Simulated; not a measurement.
The lithium ion Li2+, 1 electrons, occupied as 1s1.

Calculated with a radial shooting solver on a logarithmic mesh with Libxc functionals: non-relativistic Kohn-Sham, BP86, spin-polarised, spherical densities, point nucleus; open shells are filled with parallel spins first.

Energy parts (Ry):
total: -8.97587
kinetic: 8.97802
electron-nucleus: -17.97716
Hartree: 1.86606
exchange-correlation: -1.84280

Orbitals (lengths in bohr, moments of r in powers of bohr; r(90%) holds 90 % of the orbital's charge):
| orbital | occ. | eigenvalue (Ry) | r(90%) | <r^4> |
|---|---|---|---|---|
| 1s up | 1 | -7.61784 | 0.896 | 0.2945 |

The highest occupied level is 1s up at -103.65 eV. Spin moment in Bohr magnetons: 1. The density falls to 0.001 e/bohr^3 at r = 1.53 bohr. The electron density at the nucleus is 8.705 e/bohr^3. Virial ratio -V/T = 1.99976. The spin density at the nucleus is 8.705 e/bohr^3 (1s 8.705), a Fermi contact field of 456 T. For comparison, the ionisation energy in NIST's Atomic Spectra Database is 122.45 eV (theoretical). In exact Kohn-Sham theory the highest level is minus the ionisation energy, but local and semilocal functionals leave it too shallow, through self-interaction and a potential that decays too fast; potentials with the right tail come closer.

The calculation behind this took 0.03 s on one thread (processor not recorded).
